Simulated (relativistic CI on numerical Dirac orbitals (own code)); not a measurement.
# Sg³⁷⁺: sensitivity of the levels to the model

Base calculation: Dirac-Coulomb-Breit CI, KLI orbitals optimised for each configuration, QED by a radiative potential, unscaled Slater integrals.

Configuration list (outside the closed core [Kr] 4d10 4f14): 5s²5p⁶5d, 5s²5p⁶5f, 5s²5p⁵5d², 5s²5p⁶5g, 5s²5p⁵5d5f, 5s²5p⁶6s, 5s5p⁶5d², 5s²5p⁶6p, 5s²5p⁵5d5g, 5s5p⁶5d5f, 5s²5p⁶6d, 5s²5p⁵5d6s, 5p⁶5d³, 5p⁵5d⁴, 5p⁵5d³5f. Double excitations out of closed p, d and f shells are left out; levels of such configurations are missing from the list, as are those of other unlisted configurations, and high levels can miss mixing partners. These lack a partner that the ground configuration has and come out too high: 5s²5p⁵5d5g, 5s²5p⁵5d6s.

The lowest level and the first level of each name with at least 55 % of one term (blank where a level has no safe partner in the second run):

| Level | Base (cm⁻¹) | Shift (cm⁻¹) |
| --- | --- | --- |
| 5s²5p⁶5d ²D3/2 | 0 | 0 |
| 5s²5p⁶5d ²D5/2 | 238453 | +276 |
| 5s²5p⁵5d² ⁴D°1/2 | 1165815 | -10459 |
| 5s²5p⁵5d² ⁴G°9/2 | 1397003 | -7344 |
| 5s²5p⁵5d² ²H°11/2 | 1425163 | -6465 |
| 5s²5p⁵5d² ²G°9/2 | 1477472 | -8845 |
| 5s²5p⁵5d² ²F°5/2 | 1530682 | -9048 |
| 5s²5p⁵5d² ²P°1/2 | 1606663 | -8803 |
| 5s²5p⁵5d² ⁴G°11/2 | 1634417 | -6632 |
| 5s²5p⁶5f ²F°7/2 | 1879151 | -4171 |
| 5s²5p⁶6s ²S1/2 | 2260117 |  |
| 5s²5p⁶6p ²P°1/2 | 2642893 |  |
| 5s²5p⁵5d5f ⁴G5/2 | 2839932 |  |
| 5s²5p⁵5d5f ⁴D1/2 | 2913731 |  |

At this charge energies of transitions that change n are usually good to better than 1 %, and those within a shell (Δn = 0) to a few per cent.

Task: One thing was changed in a second run, which moved the levels as shown. Which?
A. Breit term removed
B. configuration mixing switched off
C. QED terms removed
D. only the first 3 configurations

Result: D. Only the first 3 configurations. With fewer configurations the levels that remain lose their mixing partners.

LS names give the leading component of a level, which can be under half, so a name can repeat, a term be missing and a line seem to break the LS rules.

Run times: of two timed runs behind this, the shorter took 0.22 s of wall time and the longer 1.8 s, on one thread of Intel Xeon Platinum 8488C (Sapphire Rapids). The hosts were shared, so the times are rough.
